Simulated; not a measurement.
C6H8N, charge +1, quintet, geometry from GFN2-xTB of the parent state (a higher spin typed on purpose: for a closed-shell molecule this is an excited state); HF/6-31G.

Input for the program:
Input:
```yaml
crystal:
  periodic: [false, false, false]
  atoms:
    - {symbol: N, position_ang: [-2.30425052, -0.12061527, 0.27180916]}
    - {symbol: C, position_ang: [-0.82757295, -0.04569366, 0.10323231]}
    - {symbol: C, position_ang: [-0.15944776, -1.11856685, -0.45911143]}
    - {symbol: C, position_ang: [1.21444098, -1.03823908, -0.62400033]}
    - {symbol: C, position_ang: [1.89631888, 0.10159652, -0.22911857]}
    - {symbol: C, position_ang: [1.21199108, 1.16717272, 0.33326281]}
    - {symbol: C, position_ang: [-0.16195101, 1.09897995, 0.50342548]}
    - {symbol: H, position_ang: [-2.78447054, 0.22750643, -0.57082853]}
    - {symbol: H, position_ang: [-2.59438140, -1.09552601, 0.42848566]}
    - {symbol: H, position_ang: [-2.59876613, 0.45528902, 1.07228727]}
    - {symbol: H, position_ang: [-0.69294717, -2.00563691, -0.76522516]}
    - {symbol: H, position_ang: [1.74708685, -1.86814079, -1.05938005]}
    - {symbol: H, position_ang: [2.96511426, 0.15894672, -0.35848313]}
    - {symbol: H, position_ang: [1.74277946, 2.05294044, 0.64239962]}
    - {symbol: H, position_ang: [-0.69733690, 1.92743044, 0.94193878]}
basis:
  gaussian:
    orbitals: 6-31G
hamiltonian:
  xc: hf
total_charge: 1
magnetization: {spin_polarized: true, initial_magnetization: 4}
```

It wrote (shortened):

```
Functional definition: HF
1150 factors; integrals over basis functions are off by at most 2.2e-4 eV
mean field evaluation 1: about -7769.3731 eV, gradient 2.7e1 eV
mean field evaluation 2: about -7769.3839 eV, gradient 2.7e1 eV
mean field evaluation 4: about -7774.0567 eV, gradient 2.5e0 eV
mean field evaluation 8: about -7774.1735 eV, gradient 4.0e-1 eV
mean field evaluation 16: about -7774.2561 eV, gradient 2.2e-2 eV
mean field evaluation 32: about -7774.2216 eV, gradient 1.9e-1 eV
mean field evaluation 64: about -7774.1977 eV, gradient 3.0e-1 eV
mean field evaluation 96: about -7774.1869 eV, gradient 8.8e-1 eV
mean field evaluation 128: about -7774.2079 eV, gradient 3.5e-1 eV
mean field -7774.25609293 eV, -285.6986418350 hartree, gradient 1.4e-5 eV, S^2 6.028674; 0 other end points of the search recorded, 0 dependent functions left out
reference -7774.25609293 eV, -285.6986418350 hartree; 27, 23 occupied and 52, 56 virtual orbitals, 1150 factors
Total energy: -7774.25609293 eV, -285.6986418350 hartree
```
